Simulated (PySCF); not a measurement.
1,3-cyclohexadiene, SMILES C1CCC=CC=1 (B3LYP/def2-SVP optimised geometry):

```
14

C     -1.256     0.732     0.342
C     -1.810    -0.193     1.148
C     -1.008    -1.304     1.676
C      0.205    -1.580     1.160
C      0.744    -0.776     0.000
C      0.214     0.667     0.000
H     -1.846     1.580    -0.021
H     -2.862    -0.119     1.441
H     -1.424    -1.917     2.481
H      0.787    -2.430     1.529
H      0.444    -1.283    -0.941
H      1.846    -0.776     0.000
H      0.412     1.145    -0.973
H      0.770     1.268     0.749
```

Method: B3LYP/def2-TZVP run with PySCF.

Question: What are the frontier orbital energies and the dipole moment?

Answer: HOMO-2 -8.75 eV, HOMO-1 -8.45 eV, HOMO -5.92 eV, LUMO -0.96 eV, LUMO+1 0.96 eV; dipole moment 0.48 D.

On the same geometry PBE/def2-TZVP in PySCF 2.14.0 gives HOMO-2 -7.55 eV, HOMO-1 -7.47 eV, HOMO -5.13 eV, LUMO -1.70 eV, LUMO+1 0.47 eV; dipole moment 0.50 D.

Meta-Löwdin charges at B3LYP/def2-TZVP: C1 -0.11, C2 -0.13, C3 -0.13, C4 -0.11, C5 -0.19, C6 -0.19, H7 0.11, H8 0.11, H9 0.11, H10 0.11, H11 0.11, H12 0.11, H13 0.11, H14 0.11.
